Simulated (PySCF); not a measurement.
Atomic charges by several schemes

Compound: C9H18.
Structure used (GFN2-xTB), in Å, numbered top down from 1:
```
atom  x, y, z in Å
C1     1.725    0.481   -1.517
C2     1.197   -0.095   -0.198
C3     2.152    0.320    0.928
C4     1.191   -1.623   -0.291
C5    -0.199    0.501    0.082
C6    -0.883    0.032    1.373
C7    -2.336    0.440    1.157
C8    -2.594    0.028   -0.291
C9    -1.257    0.254   -1.016
H10    1.729    1.569   -1.483
H11    1.108    0.168   -2.355
H12    2.743    0.142   -1.698
H13    1.848   -0.115    1.876
H14    3.162   -0.019    0.708
H15    2.172    1.402    1.036
H16    0.907   -2.074    0.656
H17    2.188   -1.977   -0.544
H18    0.507   -1.974   -1.059
H19   -0.059    1.584    0.171
H20   -0.823   -1.052    1.471
H21   -0.451    0.490    2.262
H22   -3.019   -0.042    1.856
H23   -2.438    1.521    1.267
H24   -2.863   -1.029   -0.325
H25   -3.407    0.595   -0.742
H26   -1.315    1.113   -1.685
H27   -1.007   -0.614   -1.623
```

Density: PBE0/pcSseg-1 (PySCF); schemes: Mulliken, IAO, Hirshfeld and ESP-fitted. One conformer (not necessarily the lowest) at the GFN2-xTB geometry, without solvent, vibrations or thermal averaging.

Q: What partial charge does each atom carry?

A: In e; atoms taken as equivalent share a row and are averaged (×n: the atom named and its like, n in all):

| atom | environment | Mulliken | IAO | Hirshfeld | ESP-fitted |
| --- | --- | --- | --- | --- | --- |
| C1/C3/C4 | methyl carbon | -0.137 | -0.414 | -0.120 | -0.500 |
| C2 | quaternary sp3 carbon | -0.589 | +0.058 | +0.029 | +0.478 |
| C5 | sp3 CH carbon | -0.272 | -0.108 | -0.020 | +0.473 |
| C6/C9 | ring CH2 carbon | -0.144 | -0.265 | -0.072 | -0.125 |
| C7/C8 | ring CH2 carbon | -0.207 | -0.259 | -0.071 | -0.122 |
| H10 (×9) | methyl hydrogen | +0.106 | +0.133 | +0.037 | +0.103 |
| H19 | methine hydrogen | +0.106 | +0.116 | +0.029 | -0.120 |
| H20/H27 | methylene hydrogen | +0.113 | +0.124 | +0.033 | +0.020 |
| H21/H26 | methylene hydrogen | +0.121 | +0.132 | +0.035 | +0.007 |
| H22/H24 | methylene hydrogen | +0.113 | +0.131 | +0.035 | +0.045 |
| H23/H25 | methylene hydrogen | +0.111 | +0.130 | +0.035 | +0.044 |

Mean size of the charges over all atoms: IAO 0.178 e, ESP-fitted 0.157 e, Mulliken 0.146 e, Hirshfeld 0.049 e. Each set sums to the total charge, 0, to within 0.001 e. The Mulliken scheme counts on each atom the diagonal of the density matrix times the overlap matrix over that atom's basis functions.

Some averages cover members that differ in this geometry: C1/C3/C4, ESP-fitted -0.547 to -0.459; C6/C9, ESP-fitted -0.156 to -0.094; C7/C8, ESP-fitted -0.148 to -0.095; H10 (×9), ESP-fitted +0.083 to +0.131 e.

Lowest charge. The schemes don't all agree: Mulliken C2 (-0.589); IAO C1/C3/C4 (-0.414); Hirshfeld C1/C3/C4 (-0.120); ESP-fitted C1/C3/C4 (-0.500).

Highest charge. The schemes don't all agree: Mulliken H21/H26 (+0.121); IAO H10 (×9) (+0.133); Hirshfeld H10 (×9) (+0.037); ESP-fitted C2 (+0.478).

Q: How closely do the schemes follow one another over all atoms?

A: Correlation coefficient and root-mean-square difference: IAO with Hirshfeld 1.00, 0.146 e; Hirshfeld with ESP-fitted 0.74, 0.189 e; IAO with ESP-fitted 0.70, 0.169 e; Mulliken with IAO 0.64, 0.163 e; Mulliken with Hirshfeld 0.59, 0.148 e; Mulliken with ESP-fitted 0.00, 0.287 e.

Q: Sum the charges by element.

A: 
| element | atoms | Mulliken | IAO | Hirshfeld | ESP-fitted |
| --- | --- | --- | --- | --- | --- |
| C | 9 | -1.974 | -2.343 | -0.636 | -1.043 |
| H | 18 | +1.974 | +2.343 | +0.637 | +1.043 |

Q: How many electrons does the IAO scheme count on C2?

A: Z − q = 6 − (+0.058) = 5.942.

The run behind these numbers computed NMR shieldings as well. Hardware: an Arm Neoverse V2 with one thread, no GPU, shared host. Cost: 57 s.
